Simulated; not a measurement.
fluoronium with 1 HF (F₂H₃), SMILES F.[FH2+] (of its parts, which are bonded in the computed structure), charge +1, multiplicity 1.

Geometry optimised at ωB97X-D3(BJ)/def2-TZVP.

Two levels are set side by side: PBE/def2-TZVPD and PBE0/def2-TZVPD. Energy differences of separate SCF runs at the same geometry; the states with an electron removed or added have multiplicity 2 and 2. Differences are taken from unrounded values.

```
quantity                             PBE
---------------------------------  -----
vertical ionisation energy (eV)    23.59
vertical electron affinity (eV)     5.02
vertical singlet–triplet gap (eV)  11.30
```

Question: These are the PBE values. What does PBE0 give? (The exact figures need the calculation; the answer reports its results.)

Answer: 
```json
[
 {"quantity": "vertical ionisation energy (eV)", "PBE0": "24.27", "PBE minus PBE0": "-0.67"},
 {"quantity": "vertical electron affinity (eV)", "PBE0": "4.75", "PBE minus PBE0": "0.27"},
 {"quantity": "vertical singlet–triplet gap (eV)", "PBE0": "12.20", "PBE minus PBE0": "-0.90"}
]
```
